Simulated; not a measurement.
Species: At14+. Configuration: [Kr] 4d10 4f14 5s1 5p6 5d4 (not the ground configuration). Calculated with a radial shooting solver on a logarithmic mesh with Libxc functionals: scalar-relativistic Kohn-Sham, r2SCAN, spin-polarised, spherical densities, finite nucleus; open shells are filled with parallel spins first (spin-orbit coupling, left out, can overturn this in heavy ions); meta-GGA in the generalised Kohn-Sham scheme; Fermi nuclear charge, rms radius 5.5391 fm.

Normalised radial functions P(r) = r R(r), r in bohr:

r          4f up    5p up
0.00229   0.0000   0.0146
0.002624  0.0000   0.0181
0.003006  0.0000   0.0225
0.003444  0.0000   0.0280
0.003946  0.0000   0.0347
0.004521  0.0000   0.0428
0.005179  0.0000   0.0528
0.005934  0.0000   0.0649
0.006798  0.0001   0.0795
0.007788  0.0001   0.0968
0.008923  0.0001   0.1172
0.01022   0.0002   0.1409
0.01171   0.0004   0.1680
0.01342   0.0007   0.1983
0.01525   0.0010   0.2292
0.01747   0.0017   0.2637
0.02002   0.0027   0.2983
0.02293   0.0044   0.3302
0.02628   0.0070   0.3561
0.0301    0.0110   0.3715
0.03449   0.0173   0.3710
0.03951   0.0268   0.3488
0.04527   0.0411   0.2995
0.05186   0.0621   0.2193
0.05942   0.0926   0.1077
0.06808   0.1356  -0.0308
0.07799   0.1951  -0.1848
0.08936   0.2750  -0.3353
0.1024    0.3789  -0.4563
0.1173    0.5091  -0.5185
0.1333    0.6553  -0.4992
0.1527    0.8322  -0.3811
0.175     1.0230  -0.1660
0.2005    1.2143   0.1169
0.2297    1.3883   0.4130
0.2631    1.5254   0.6500
0.3015    1.6052   0.7561
0.3454    1.6123   0.6827
0.3957    1.5416   0.4225
0.4533    1.4000   0.0172
0.5194    1.2044  -0.4522
0.595     0.9778  -0.8873
0.6817    0.7455  -1.1962
0.781     0.5316  -1.3227
0.8948    0.3507  -1.2602
1.025     0.2114  -1.0516
1.165     0.1195  -0.7871
1.335     0.0581  -0.5070
1.529     0.0246  -0.2816
1.752     0.0088  -0.1329
2.007     0.0026  -0.0523
2.3       0.0006  -0.0168
2.635     0.0001  -0.0043
3.019     0.0000  -0.0009

4f up: eigenvalue -463.24 eV, 0 radial nodes, <r> = 0.413 bohr, 90 % of the charge inside 0.646 bohr. 5p up: eigenvalue -369.07 eV, 3 radial nodes at r = 0.0662, 0.190, 0.456 bohr, <r> = 0.841 bohr, 90 % of the charge inside 1.19 bohr.

Cost: the run behind this needed 0.22 s (wall time) on one thread (processor not recorded).
